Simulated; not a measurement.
Values are calculated unless marked as measured or tabulated.
All-electron atom: Ag12+ in [Ar] 3d10 4s2 4p5.

Code: a radial shooting solver on a logarithmic mesh with Libxc functionals. Model: scalar-relativistic Kohn-Sham, r2SCAN, spin-polarised, spherical densities, finite nucleus; open shells are filled with parallel spins first (spin-orbit coupling, left out, can overturn this in heavy ions); meta-GGA in the generalised Kohn-Sham scheme; Fermi nuclear charge, rms radius 4.5454 fm.

Energy parts (eV):
| part | energy |
|---|---|
| total | -143398.042 |
| kinetic | 149043.542 |
| electron-nucleus | -337269.737 |
| Hartree | 48650.665 |
| exchange-correlation | -3822.511 |

Orbitals (lengths in bohr, moments of r in powers of bohr; r(max) is where P^2 peaks):
orbital  occ.  eigenvalue (eV)      <r^4>   r(max)
1s up       1        -25645.69  4.461e-06  0.02016
1s down     1        -25645.22  4.461e-06  0.02016
2s up       1        -4017.353  0.0007901   0.1139
2s down     1        -4017.247  0.0007900   0.1139
2p up       3        -3628.554  0.0005674  0.09115
2p down     3        -3628.209  0.0005674  0.09116
3s up       1        -951.6323    0.03591   0.3313
3s down     1        -951.3078    0.03586   0.3313
3p up       3        -822.7420    0.03826   0.3245
3p down     3        -822.3165    0.03817   0.3246
3d up       5        -620.8517    0.03589   0.2729
3d down     5        -620.3838    0.03574   0.2729
4s up       1        -330.4491     0.8850   0.7910
4s down     1        -328.0346     0.8898   0.7908
4p up       3        -288.3643      1.098   0.8262
4p down     2        -286.0130      1.106   0.8259
4d up       0        -223.6975      1.594   0.8814
4d down     0        -221.4746      1.613   0.8806
4f up       0        -156.4891      2.583   0.9066
5s up       0        -156.1175      10.85    1.563
5s down     0        -155.0175      11.16    1.579
4f down     0        -154.4489      2.662   0.9045
5p up       0        -139.5595      14.44    1.684
5p down     0        -138.7266      14.86    1.699

The highest occupied level is 4p down at -286.01 eV. The spin density at the nucleus is 0.719 e/bohr^3 (1s -1.539, 2s 0.615, 3s 1.114, 4s 0.528). The density falls to 0.001 e/bohr^3 at r = 2.00 bohr. Summed over all electrons, <r^2> = 8.733 bohr^2, which gives a Langevin (diamagnetic) susceptibility term of -6.92 x 10^-6 cm^3/mol. The electron density at the nucleus is 1.494e+05 e/bohr^3 (large components only).

Timing: the calculation behind this took 0.13 s (wall time) on one thread (processor not recorded).
